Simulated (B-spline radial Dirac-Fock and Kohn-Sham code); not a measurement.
**Scattering functions of Db⁸⁹⁺**

System: Db⁸⁹⁺, [Ne] 3s2 3p4 (predicted ground configuration).

Model: configuration-average Dirac-Fock orbitals. Program: a B-spline atomic structure program. f₀ is the Fourier transform of the spherical electron density, S the Waller-Hartree incoherent function, and s = sin θ/λ. The electron scattering factor follows from the Mott-Bethe formula f_e = 0.023934 Å⁻¹·(Z − f₀)/s².

```csv
s (Å⁻¹),f₀,S,f_e (Å)
0,16.000,0.000,–
0.05,15.998,0.003,852.070
0.1,15.992,0.010,213.033
0.15,15.981,0.023,94.692
0.2,15.967,0.041,53.273
0.25,15.948,0.063,34.102
0.3,15.925,0.091,23.688
0.35,15.899,0.123,17.409
0.4,15.868,0.161,13.333
0.45,15.833,0.203,10.539
0.5,15.794,0.249,8.540
0.6,15.705,0.356,5.937
0.7,15.601,0.480,4.367
0.8,15.483,0.620,3.348
0.9,15.350,0.774,2.649
1,15.205,0.943,2.149
1.1,15.047,1.124,1.779
1.2,14.877,1.316,1.498
1.4,14.507,1.727,1.105
1.6,14.100,2.166,0.850
1.8,13.665,2.622,0.675
2,13.208,3.085,0.549
2.5,12.021,4.228,0.356
3,10.849,5.285,0.250
3.5,9.766,6.219,0.186
4,8.816,7.028,0.144
5,7.348,8.329,0.093
6,6.347,9.337,0.066
```

f₀ starts at the number of electrons, 16, and has fallen to half at s ≈ 4.56 Å⁻¹. The sum of ⟨r²⟩ over the electrons is 0.1129 bohr². For an ion f_e diverges as s goes to zero, because of the net charge.

Values without a named source are computed, but for edge energies of neutral atoms, which are taken from tables.
